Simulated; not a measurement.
Reactions of `CC(F)Cl`.

Isolated molecules relaxed with PBE0-D4/def2-TZVP; ΔE leaves out vibrations. CCSD(T)/CBS is the MP2 limit (def2-TZVPP, def2-QZVPP) plus CCSD(T) − MP2 in def2-TZVPP, frozen cores. This one scheme is used for every species. DFT in def2-TZVPP. B3LYP here is the variant with VWN-RPA as its local correlation; programs differ in this. For Se outer-core shells are correlated without core-valence functions, which leaves a few kJ/mol of doubt a bond. Scalar relativity is left out up to krypton. One conformer a species, not always the lowest. Close contacts that the SMILES don't draw, and that count in the energies: Cl···B 2.39 Å in `CBC(F)Cl`; Cl···B 2.15 Å in `BC(F)Cl`.

```csv
reaction,B3LYP-D4 (kcal/mol)
`CC(F)Cl` + `BC` → `CBC(F)Cl` + CH₄,-10.7
`CC(F)Cl` + HCl → `CC(Cl)Cl` + H–F,0.9
`CC(F)Cl` + `S[SiH2][SeH]` → `C[Se][SiH2]S` + `FCCl`,4.9
`CC(F)Cl` + H₂ → `CCF` + HCl,-15.8
`CC(F)Cl` + BH₃ → `BC(F)Cl` + CH₄,-10.8
`CC(F)Cl` + `BO` → `BOC(C)F` + HCl,-1.4
```

Problem. Give the CCSD(T)/CBS values in the same order. (An estimate is asked.)

Solution. Computed: -9.5, -2.1, 5.6, -16.1, -9.4, -1.4 kcal/mol.

Largest T1 diagnostic: 0.014, for `BO`.

Wall-clock times of runs on species here (2 to 11 atoms): PBE0-D4/def2-TZVPP single point (16 runs), 0.05 to 4.3 s each; MP2/def2-QZVPP single point (8 runs), 10 to 25 s each. They ran on 2 to 4 threads of Arm Neoverse V1 or Arm Neoverse V2 (where recorded). Some hosts were shared with other jobs. The program was a development build.
